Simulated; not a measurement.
`N=C=[CH][GaH][SiH3]` + H₂S → `[SiH3][GaH][SH]` + `C=C=N`  (ligand exchange at a Ga–C bond)

Isolated molecules relaxed with PBE0-D4/def2-TZVP; ΔE leaves out vibrations. CBS: MP2 limit from def2 TZ/QZ plus the TZ coupled-cluster correction, frozen cores. This one scheme is used for every species. DFT in def2-TZVPP. B3LYP here is the variant with VWN-RPA as its local correlation; programs differ in this. HSE06 is defined as in plane-wave codes. For Ga outer-core shells are correlated without core-valence functions, which leaves a few kJ/mol of doubt a bond. Scalar relativity is left out up to krypton. Each species was taken in one conformer, which may not be the lowest.

```tsv
level	ΔE (kJ/mol)	difference from CCSD(T)/CBS
LDA (SPW92)	-63.3	0.5
PBE-D4	-65.5	-1.7
BLYP-D4	-64.5	-0.7
r2SCAN-D4	-65.9	-2.1
B97M-V	-66.8	-3.0
PBE0-D4	-66.9	-3.1
B3LYP-D4	-66.2	-2.4
r2SCANh-D4	-66.5	-2.7
r2SCAN0-D4	-67.4	-3.6
BHLYP-D4	-69.0	-5.2
CAM-B3LYP-D4	-66.0	-2.2
ωB97X-V	-66.7	-2.9
B2PLYP	-65.8	-2.0
PBE-QIDH	-65.2	-1.4
PBE	-68.1	-4.3
revPBE	-69.3	-5.5
BLYP	-69.5	-5.7
r2SCAN	-67.0	-3.2
PBE0	-69.4	-5.6
B3LYP	-70.2	-6.4
r2SCANh	-67.6	-3.8
r2SCAN0	-68.6	-4.8
HSE06	-69.4	-5.6
BHLYP	-71.7	-7.9
CAM-B3LYP	-68.6	-4.8
RPA@PBE/def2-TZVPP	-58.1	5.7
HF/def2-SVP	-73.9	-10.1
MP2/def2-SVP	-60.0	3.8
CCSD(T)/def2-SVP	-65.8	-2.0
HF/def2-TZVPP	-74.8	-11.0
MP2/def2-TZVPP	-57.9	5.9
SCS-MP2/def2-TZVPP	-60.7	3.1
CCSD/def2-TZVPP	-64.6	-0.8
CCSD(T)/def2-TZVPP	-62.3	1.5
HF/def2-QZVPP	-74.2	-10.4
MP2/def2-QZVPP	-58.5	5.3
SCS-MP2/def2-QZVPP	-61.6	2.2
HF/CBS(def2)	-74.1	-10.3
MP2/CBS(def2)	-59.4	4.4
CCSD/CBS(def2)	-66.1	-2.3
CCSD(T)/CBS	-63.8	0
```

Q: What do rigid-rotor, harmonic-oscillator terms from PBE0-D4/def2-TZVP frequencies (298.15 K, 1 bar) make of the CCSD(T)/CBS value? (An estimate is asked.)

A: The calculation gave: ΔZPE = +9.1 kJ/mol, ΔH = -57.1 kJ/mol, ΔS = 2 J/(mol·K), ΔG = -57.7 kJ/mol. Modes under 50 cm⁻¹ make the entropy rough.

Largest T1 diagnostic among the species: 0.015.

The D4 term adds +4.0 kJ/mol with B3LYP and +2.5 kJ/mol with PBE0; it sums over pairs of atoms, weighted by their polarisabilities, and B3LYP, whose exchange is more repulsive, gets the larger term. In def2-TZVPP, CCSD(T) changes the Hartree–Fock value by +12.5 kJ/mol (the triples alone add +2.3 kJ/mol) and MP2 changes it by +16.9 kJ/mol. Leaving LDA and LC-ωPBE aside and taking each functional with its dispersion term where it has one, the values, not all of them listed here, spread over 5.4 kJ/mol, from BHLYP-D4 to revPBE-D4. LDA lies +4.8 kJ/mol from PBE without D4.

CCSD(T)/CBS has its own doubt, a few kJ/mol and more with outer-core shells, so smaller differences from it don't rank the levels.

Wall times of runs on species here (3 to 11 atoms): revPBE-D4/def2-TZVPP single point (4 runs), 0.15 to 2.5 s each; CAM-B3LYP-D4/def2-TZVPP single point (4 runs), 0.25 to 4.8 s each; r2SCAN-D4/def2-TZVPP single point (4 runs), 0.45 to 5.5 s each; B97M-V/def2-TZVPP single point (4 runs), 0.55 to 9.5 s each; MP2/def2-QZVPP single point (2 runs), 9.5 to 25 s each; PBE0-D4/def2-TZVP vibrational analysis (4 runs), 2.9 s to 2.4 min each. They ran on 2 to 4 threads of various AMD EPYC, Arm Neoverse and Intel Xeon processors (where recorded). Some hosts were shared, and the program was a development build.
